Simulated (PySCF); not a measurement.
C4H12O2Si (SMILES CO[Si](C)(C)OC), singlet, geometry from GFN2-xTB; B3LYP/STO-3G in PySCF.

This input is right and runs as meant.

The PySCF input:
```python
from pyscf import gto, scf, dft

mol = gto.M(
    atom='''
C    -2.04448569   -1.42504237    0.50157321
O    -0.72766379   -0.96783355    0.60420261
Si   -0.03861108    0.32829990   -0.12649543
C    -0.79130443    1.98119988    0.41820792
C    -0.12304275    0.11850811   -2.02416713
O     1.47789858    0.38302498    0.45039361
C     2.43946984   -0.63436435    0.46225328
H    -2.14167265   -2.30788577    1.13463031
H    -2.28601463   -1.69261196   -0.52988191
H    -2.74855078   -0.66103992    0.83931906
H    -1.81913215    2.06843940    0.07965383
H    -0.24124933    2.82357068    0.01536447
H    -0.78920165    2.07462366    1.49947239
H     0.23206785   -0.86394160   -2.32751030
H     0.48841885    0.85714329   -2.53312402
H    -1.13675836    0.22640459   -2.39953033
H     3.26653155   -0.30236234    1.09086386
H     2.02211084   -1.55768690    0.86642662
H     2.80830569   -0.82419060   -0.54872151
''',
    basis='sto-3g',
    verbose=4,
)

mf = dft.RKS(mol)
mf.xc = 'b3lyp'
mf.kernel()
```

It converges to -592.30514 Eh.

Edit:
```diff
-H     0.48841885    0.85714329   -2.53312402
+Hh     0.48841885    0.85714329   -2.53312402
```

What happens when this is run?

The element symbol of atom 15 was typed as Hh. The program stops before any SCF cycle: `RuntimeError: Unsupported atom symbol HH`.

Edit:
```diff
 mf.xc = 'b3lyp'
+mf.max_cycle = 2
 mf.kernel()
```

What happens when this is run?

max_cycle is too small for the SCF. The run doesn't converge: `SCF not converged.`.

Edit:
```diff
     basis='sto-3g',
+    spin=1,
 )
```

What happens when this is run?

spin was given the multiplicity 2S+1, but PySCF reads 2S. The program stops before any SCF cycle: `RuntimeError: Electron number 66 and spin 1 are not consistent`.

Edit:
```diff
 mf.xc = 'b3lyp'
+mf.disp = 'd3-bj'
 mf.kernel()
```

Predict the outcome of the edited job.

The dispersion key is misspelt. The program stops before any SCF cycle: `ValueError: Unknown dispersion version d3-bj.`.
